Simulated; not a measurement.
Input (B3LYP-D3(BJ)/def2-TZVP):

Input:
```yaml
crystal:
  periodic: [false, false, false]
  atoms:
    - {symbol: Sb, position_ang: [-0.00000000, -0.00000000, -0.29060480]}
    - {symbol: F, position_ang: [0.00000000, 0.00000000, 1.64676052]}
basis:
  gaussian:
    orbitals: def2-TZVP
hamiltonian:
  xc: b3lyp
  dispersion: d3bj
magnetization: {spin_polarized: true, initial_magnetization: 2}
phonons: {temperatures: {t_min: 298.15, t_max: 298.15, t_step: 100}}
```

Output:

```
Functional definition: B3LYP
integrals: 0.02 GiB planned
592 factors; their error is unknown
mean field: 0.24 GiB planned
mean field evaluation 1: about -9255.4104 eV, gradient 2.7e1 eV
mean field evaluation 2: about -9231.7368 eV, gradient 8.8e1 eV
mean field evaluation 4: about -9257.6807 eV, gradient 1.9e0 eV
mean field evaluation 8: about -9257.8557 eV, gradient 2.8e-1 eV
mean field evaluation 16: about -9257.8559 eV, gradient 1.4e-5 eV
mean field -9257.85591112 eV, -340.2199295336 hartree, gradient 1.3e-5 eV, S^2 2.002714; 0 other end points of the search recorded, 0 dependent functions left out
the calculation of the forces begins
reference -9257.85608118 eV, -340.2199357833 hartree; 17, 15 occupied and 64, 66 virtual orbitals, 592 factors
these checks for a lower state are left out or cut short: stability, starts, cluster_reference, orbital_swaps, neighbouring_geometries, increment
integrals: 0.02 GiB planned
592 factors; their error is unknown
mean field: 0.24 GiB planned
mean field -9257.85591112 eV, -340.2199295337 hartree, gradient 2.2e-6 eV, S^2 2.002714; 0 other end points of the search recorded, 0 dependent functions left out
the calculation of the forces begins
reference -9257.85608119 eV, -340.2199357833 hartree; 17, 15 occupied and 64, 66 virtual orbitals, 592 factors
these checks for a lower state are left out or cut short: stability, starts, cluster_reference, orbital_swaps, neighbouring_geometries, increment
integrals: 0.02 GiB planned
592 factors; their error is unknown
mean field: 0.24 GiB planned
mean field evaluation 32: about -9257.8559 eV, gradient 2.2e-6 eV
mean field -9257.85591112 eV, -340.2199295337 hartree, gradient 2.2e-6 eV, S^2 2.002714; 0 other end points of the search recorded, 0 dependent functions left out
the calculation of the forces begins
reference -9257.85608119 eV, -340.2199357833 hartree; 17, 15 occupied and 64, 66 virtual orbitals, 592 factors
these checks for a lower state are left out or cut short: stability, starts, cluster_reference, orbital_swaps, neighbouring_geometries, increment
integrals: 0.02 GiB planned
592 factors; their error is unknown
mean field: 0.24 GiB planned
mean field -9257.85591112 eV, -340.2199295337 hartree, gradient 2.2e-6 eV, S^2 2.002714; 0 other end points of the search recorded, 0 dependent functions left out
the calculation of the forces begins
reference -9257.85608119 eV, -340.2199357833 hartree; 17, 15 occupied and 64, 66 virtual orbitals, 592 factors
these checks for a lower state are left out or cut short: stability, starts, cluster_reference, orbital_swaps, neighbouring_geometries, increment
integrals: 0.02 GiB planned
592 factors; their error is unknown
mean field: 0.24 GiB planned
mean field -9257.85591112 eV, -340.2199295337 hartree, gradient 2.2e-6 eV, S^2 2.002714; 0 other end points of the search recorded, 0 dependent functions left out
the calculation of the forces begins
reference -9257.85608119 eV, -340.2199357833 hartree; 17, 15 occupied and 64, 66 virtual orbitals, 592 factors
these checks for a lower state are left out or cut short: stability, starts, cluster_reference, orbital_swaps, neighbouring_geometries, increment
integrals: 0.02 GiB planned
592 factors; their error is unknown
mean field: 0.24 GiB planned
mean field -9257.85584160 eV, -340.2199269786 hartree, gradient 2.1e-6 eV, S^2 2.002716; 0 other end points of the search recorded, 0 dependent functions left out
the calculation of the forces begins
reference -9257.85601167 eV, -340.2199332286 hartree; 17, 15 occupied and 64, 66 virtual orbitals, 592 factors
these checks for a lower state are left out or cut short: stability, starts, cluster_reference, orbital_swaps, neighbouring_geometries, increment
integrals: 0.02 GiB planned
592 factors; their error is unknown
mean field: 0.24 GiB planned
mean field evaluation 64: about -9257.8558 eV, gradient 2.2e-6 eV
mean field -9257.85584720 eV, -340.2199271846 hartree, gradient 2.2e-6 eV, S^2 2.002712; 0 other end points of the search recorded, 0 dependent functions left out
the calculation of the forces begins
reference -9257.85601725 eV, -340.2199334339 hartree; 17, 15 occupied and 64, 66 virtual orbitals, 592 factors
these checks for a lower state are left out or cut short: stability, starts, cluster_reference, orbital_swaps, neighbouring_geometries, increment
integrals: 0.02 GiB planned
592 factors; their error is unknown
mean field: 0.24 GiB planned
mean field -9257.85591112 eV, -340.2199295337 hartree, gradient 2.2e-6 eV, S^2 2.002714; 0 other end points of the search recorded, 0 dependent functions left out
the calculation of the forces begins
reference -9257.85608119 eV, -340.2199357833 hartree; 17, 15 occupied and 64, 66 virtual orbitals, 592 factors
these checks for a lower state are left out or cut short: stability, starts, cluster_reference, orbital_swaps, neighbouring_geometries, increment
integrals: 0.02 GiB planned
592 factors; their error is unknown
mean field: 0.24 GiB planned
mean field -9257.85591112 eV, -340.2199295337 hartree, gradient 2.2e-6 eV, S^2 2.002714; 0 other end points of the search recorded, 0 dependent functions left out
the calculation of the forces begins
reference -9257.85608119 eV, -340.2199357833 hartree; 17, 15 occupied and 64, 66 virtual orbitals, 592 factors
these checks for a lower state are left out or cut short: stability, starts, cluster_reference, orbital_swaps, neighbouring_geometries, increment
integrals: 0.02 GiB planned
592 factors; their error is unknown
mean field: 0.24 GiB planned
mean field -9257.85591112 eV, -340.2199295337 hartree, gradient 2.2e-6 eV, S^2 2.002714; 0 other end points of the search recorded, 0 dependent functions left out
the calculation of the forces begins
reference -9257.85608119 eV, -340.2199357833 hartree; 17, 15 occupied and 64, 66 virtual orbitals, 592 factors
these checks for a lower state are left out or cut short: stability, starts, cluster_reference, orbital_swaps, neighbouring_geometries, increment
integrals: 0.02 GiB planned
592 factors; their error is unknown
mean field: 0.24 GiB planned
mean field evaluation 96: about -9257.8559 eV, gradient 2.2e-6 eV
mean field -9257.85591112 eV, -340.2199295337 hartree, gradient 2.2e-6 eV, S^2 2.002714; 0 other end points of the search recorded, 0 dependent functions left out
the calculation of the forces begins
reference -9257.85608119 eV, -340.2199357833 hartree; 17, 15 occupied and 64, 66 virtual orbitals, 592 factors
these checks for a lower state are left out or cut short: stability, starts, cluster_reference, orbital_swaps, neighbouring_geometries, increment
integrals: 0.02 GiB planned
592 factors; their error is unknown
mean field: 0.24 GiB planned
mean field -9257.85584720 eV, -340.2199271846 hartree, gradient 2.2e-6 eV, S^2 2.002712; 0 other end points of the search recorded, 0 dependent functions left out
the calculation of the forces begins
reference -9257.85601725 eV, -340.2199334339 hartree; 17, 15 occupied and 64, 66 virtual orbitals, 592 factors
these checks for a lower state are left out or cut short: stability, starts, cluster_reference, orbital_swaps, neighbouring_geometries, increment
integrals: 0.02 GiB planned
592 factors; their error is unknown
mean field: 0.24 GiB planned
mean field -9257.85584160 eV, -340.2199269786 hartree, gradient 2.1e-6 eV, S^2 2.002716; 0 other end points of the search recorded, 0 dependent functions left out
the calculation of the forces begins
reference -9257.85601167 eV, -340.2199332286 hartree; 17, 15 occupied and 64, 66 virtual orbitals, 592 factors
Total energy: -9257.88637483 eV, -340.2210490543 hartree
Atom 0 at    -0.000000    -0.000000    -0.290605 Å, force    -0.000000     0.000000    -0.000001 eV/Å
Atom 1 at     0.000000     0.000000     1.646761 Å, force     0.000000    -0.000000     0.000001 eV/Å
Dipole moment:     0.000000    -0.000000    -0.525460 e Å
Vibrations: 594.44 cm⁻¹, zero-point energy 0.036851 eV
```
